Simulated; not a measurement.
Harmonic frequencies (cm⁻¹) at PBE0-D4/def2-TZVP from the program: 30, 106, 124, 222, 357, 439, 453, 516, 531, 549, 674, 720, 739, 756, 838, 938, 950, 958, 964, 995, 1379, 1568, 1928, 2201, 2203, 2205, 3044, 3103, 3606, 3697.

Each molecule was computed in one conformer, which needn't be the lowest.

Q: Which molecule is it?
A. `[NH2][AlH][CH2][SiH3]`
B. `CB(C=S)CCl`
C. `[SiH3][SiH2]SCS`
D. `[SiH3][Ga]1[O][SiH2][S]1`

A: A.

Wall times of runs on species here: PBE0-D4/def2-TZVP vibrational analysis (4 runs), 1.8 to 4.4 min each. They ran on 2 to 4 threads of various AMD EPYC, Arm Neoverse and Intel Xeon processors, plus one NVIDIA H100 GPU for one of the runs. Shared hosts and GPUs; development build.
